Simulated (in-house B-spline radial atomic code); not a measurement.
The outermost shell (largest non-relativistic mean radius) with and without relativity; Dirac values are averaged over j. Computed with an all-electron radial atomic-structure program (B-spline basis): non-relativistic Hartree-Fock and Dirac-Hartree-Fock, averages of the configuration (point nuclei without relativity, finite nuclei with it).

For ions that NIST doesn't list, the configuration is carried over from the isoelectronic series.

```
 ion      configuration  outermost shell  radius non-relativistic (bohr)  radius Dirac (bohr)  radius change (%)  level non-relativistic (eV)  level Dirac (eV)  spin-orbit splitting (eV)
Ni3+           [Ar] 3d7               3d                         0.88164              0.88508            0.39017                      -58.580           -58.196                    0.28375
Pd3+           [Kr] 4d7               4d                          1.2894               1.2991            0.74854                      -49.753           -49.095                    0.59099
Pt3+      [Xe] 4f14 5d7               5d                          1.4572               1.4773             1.3824                      -46.572           -45.174                     1.6414
Ds3+  [Rn] 5f14 6d5 7s2               7s                          2.7759               2.2639            -18.444                      -31.343           -39.754                          -
```

Timing: 8 timed runs behind this took 0.04 to 2.4 s of wall time each (median 0.66 s), on one thread (processor not recorded).
